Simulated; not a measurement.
Values are calculated unless marked as measured or tabulated.
Fm48+, 52 electrons, occupied as [Kr] 4d10 4f6.

Code: a radial shooting solver on a logarithmic mesh with Libxc functionals. Model: scalar-relativistic Kohn-Sham, r2SCAN, spin-polarised, spherical densities, finite nucleus; open shells are filled with parallel spins first (spin-orbit coupling, left out, can overturn this in heavy ions); meta-GGA in the generalised Kohn-Sham scheme; Fermi nuclear charge, rms radius 5.89 fm (estimated from 0.836 A^(1/3) + 0.57 fm).

Energy parts (eV):
total: -903902.94
kinetic: 1112741.01
electron-nucleus: -2213232.76
Hartree: 209154.07
exchange-correlation: -12565.26

Orbitals (lengths in bohr, moments of r in powers of bohr):
| orbital | occ. | eigenvalue (eV) | <r> |
|---|---|---|---|
| 1s up | 1 | -144873.7 | 0.01200 |
| 1s down | 1 | -144873.7 | 0.01200 |
| 2s up | 1 | -29768.70 | 0.05030 |
| 2s down | 1 | -29768.47 | 0.05030 |
| 2p up | 3 | -24348.21 | 0.04810 |
| 2p down | 3 | -24347.88 | 0.04809 |
| 3s up | 1 | -9291.924 | 0.1296 |
| 3s down | 1 | -9277.369 | 0.1294 |
| 3p up | 3 | -7806.026 | 0.1355 |
| 3p down | 3 | -7790.038 | 0.1354 |
| 3d up | 5 | -6686.846 | 0.1238 |
| 3d down | 5 | -6674.475 | 0.1236 |
| 4s up | 1 | -3882.356 | 0.2692 |
| 4s down | 1 | -3862.658 | 0.2698 |
| 4p up | 3 | -3368.725 | 0.2888 |
| 4p down | 3 | -3351.157 | 0.2895 |
| 4d up | 5 | -2928.544 | 0.2916 |
| 4d down | 5 | -2910.494 | 0.2924 |
| 4f up | 6 | -2520.805 | 0.2710 |
| 4f down | 0 | -2498.261 | 0.2720 |

The highest occupied level is 4f up at -2520.8 eV. Spin moment in Bohr magnetons: 6.

Run time: the calculation behind this took 0.18 s on one thread (processor not recorded).
